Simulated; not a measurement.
Born–Oppenheimer molecular dynamics of CH5AlCl2 (9 atoms, charge 0, multiplicity 1). It starts from a rough guess of a transition structure, not a stationary point.

All numbers below come from UKS PBE0-D4/def2-SVP.

```
ensemble                      : NVE (velocity Verlet)
time step                     : 0.5 fs
steps asked                   : 150
starting velocities drawn for : 1000 K
seed                          : 640844
```

First frame:

```xyz
9
Properties=species:S:1:pos:R:3
Al -0.451 0.322 0.492
H 1.306 0.405 1.453
C -0.100 0.151 -1.439
Cl -1.720 1.318 1.696
H 0.989 -0.503 1.638
Cl 0.010 -1.964 1.645
H 0.870 -0.337 -1.556
H -0.068 1.093 -1.989
H -0.836 -0.486 -1.939
```

Task: How far do the bonds stretch over the last three quarters of this one trajectory? (Pairs bonded in most of those frames.)

Result: 
```csv
bond,mean (Å),spread (Å),shortest,longest
Al1–C3,1.914,0.054,1.84,1.99
Al1–Cl4,2.116,0.141,1.90,2.28
Al1–Cl6,2.143,0.195,1.84,2.48
H2–H5,0.789,0.079,0.67,0.90
C3–H7,1.111,0.039,1.05,1.17
C3–H8,1.107,0.034,1.05,1.16
C3–H9,1.111,0.032,1.06,1.16
```

Mean temperature of the second half: 1542 K. The conserved energy stayed within 0.73 meV per atom of its start (net change 0.21 meV per atom), so the integration is sound. The system heated up, since it started high on the potential surface and ran downhill. A run of 0.075 ps of so small a system gives no equilibrium averages. The orbitals stay closed-shell, which can raise the energy where a bond breaks towards radicals; this wasn't checked here.

Run time: 15 min on 2 CPU threads of a shared host.
